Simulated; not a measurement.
Input (B97M-V/def2-TZVPD):

Input:
```yaml
crystal:
  periodic: [false, false, false]
  atoms:
    - {symbol: Si, position_ang: [1.35693360, -0.00146745, -0.04150920]}
    - {symbol: Si, position_ang: [-1.05179259, 0.00113746, 0.03217480]}
    - {symbol: H, position_ang: [-1.43164850, 1.40291342, -0.25629229]}
    - {symbol: H, position_ang: [-1.38277417, -0.43938540, 1.40653663]}
    - {symbol: H, position_ang: [-1.45755147, -0.95890811, -1.01956274]}
basis:
  gaussian:
    orbitals: def2-TZVPD
hamiltonian:
  xc: {name: B97M-V}
total_charge: 1
output: {forces: true}
```

End of the output:

```
integrals: 0.04 GiB planned
703 factors; their error is unknown
mean field: 0.35 GiB planned
mean field evaluation 1: about -15786.6087 eV, gradient 2.6e1 eV
mean field evaluation 2: about -15737.3649 eV, gradient 1.1e2 eV
mean field evaluation 4: about -15789.7285 eV, gradient 4.8e0 eV
mean field evaluation 8: about -15789.8407 eV, gradient 1.9e-2 eV
mean field evaluation 16: about -15789.8305 eV, gradient 1.0e-5 eV
mean field -15789.83049383 eV, -580.2655679167 hartree, gradient 1.0e-5 eV, S^2 0.000000; 0 other end points of the search recorded, 0 dependent functions left out
the calculation of the forces begins
reference -15789.83055044 eV, -580.2655699971 hartree; 15, 15 occupied and 98, 98 virtual orbitals, 703 factors
Total energy: -15789.83055044 eV, -580.2655699971 hartree
Atom 0 at     1.356934    -0.001467    -0.041509 Å, force    -0.226344     0.000251     0.006904 eV/Å
Atom 1 at    -1.051793     0.001137     0.032175 Å, force     0.290233    -0.000319    -0.008863 eV/Å
Atom 2 at    -1.431649     1.402913    -0.256292 Å, force    -0.021543     0.047509    -0.009493 eV/Å
Atom 3 at    -1.382774    -0.439385     1.406537 Å, force    -0.019925    -0.014910     0.046813 eV/Å
Atom 4 at    -1.457551    -0.958908    -1.019563 Å, force    -0.022421    -0.032532    -0.035360 eV/Å
Dipole moment:     0.506187    -0.000547    -0.015484 e Å
```
